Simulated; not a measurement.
A rate constant, worked out

An elementary step of SnN$_{2}$H$_{6}$, singlet (SnN₂H₆ ([NH2][SnH2][NH2]) → SnNH₃ ([NH][SnH2]) + NH₃ (still joined by a long Sn–N bond); Sn–N, N–H broken or loosened, N–H formed or tightened). The start structure is the reactant molecule, and the electronic barrier above it is 1.974 eV by CCSD(T) at an estimated basis limit (MP2 extrapolated from triple and quadruple zeta, plus CCSD(T) − MP2 in triple zeta). Program: an electronic-structure code. Basis: def2-TZVPP and def2-QZVPP. Cores are frozen in the correlated methods. Filled d shells of the heavier atoms are correlated. Core potentials replace the inner electrons of the atoms past krypton. The def2 sets are not built for correlating such inner shells, so the correlated values are less sure here. Extrapolation: Hartree–Fock as exp(−7.88 √X), correlation as X^−2.97. Harmonic wavenumbers at PBE0-D4/def2-TZVP, in cm⁻¹:

Start: 110, 142, 197, 394, 495, 532, 545, 603, 617, 666, 699, 848, 864, 1566, 1570, 1919, 1960, 3544, 3546, 3641, 3642.

Saddle: 1147i, 274, 363, 384, 394, 414, 570, 644, 712, 722, 788, 828, 929, 1529, 1551, 1857, 1869, 1909, 3526, 3568, 3629.

(1) Work out the transition-state-theory rate constant at 500 K from these numbers alone (harmonic vibrations; rotation, path degeneracy and anharmonicity left out), and the Wigner tunnelling factor. Use 1 cm⁻¹ = 1.2398 × 10⁻⁴ eV and k_B = 8.617 × 10⁻⁵ eV/K.

The T1 diagnostic stays at or below 0.021.

Answers

(1) Zero-point energies, half the sums: start 28100/2 cm⁻¹ = 1.7420 eV; saddle, real modes only, 26460/2 cm⁻¹ = 1.6403 eV.
Barrier with zero-point energy: 1.974 + 1.6403 − 1.7420 = 1.8723 eV.
k_BT = 0.04309 eV, so the barrier is 43.45 k_BT.
Vibrational partition functions from the zero-point level, ln q = −Σ ln(1 − exp(−hν/k_BT)): start 5.266, saddle 3.166.
k = (k_BT/h) exp(ln q‡ − ln q) exp(−E0/k_BT), with log₁₀(k_BT/h in s⁻¹) = 13.02: log₁₀ k = 13.02 + (-2.100 − 43.45)/2.3026 = -6.76, so k ≈ 2 × 10^(-7) s⁻¹.
Wigner factor: 1 + (hν‡/k_BT)²/24 = 1 + (3.30)²/24 = 1.45. A change of 1 kcal/mol (0.043 eV) in the barrier would change k by a factor of 2.7 at this temperature.

Labels in which every atom is bracketed show which atoms are joined, not bond orders.

For scale, one of the runs: CCSD(T)/def2-TZVPP, 196 basis functions, launched by `dft run in.yaml --threads 4 --pin off --events-out ev --progress --plain --max-ram 9574MiB`. The run took 78 s on 4 CPU threads of an Intel Xeon (shared host), with 2.6 GiB of host memory at its peak.
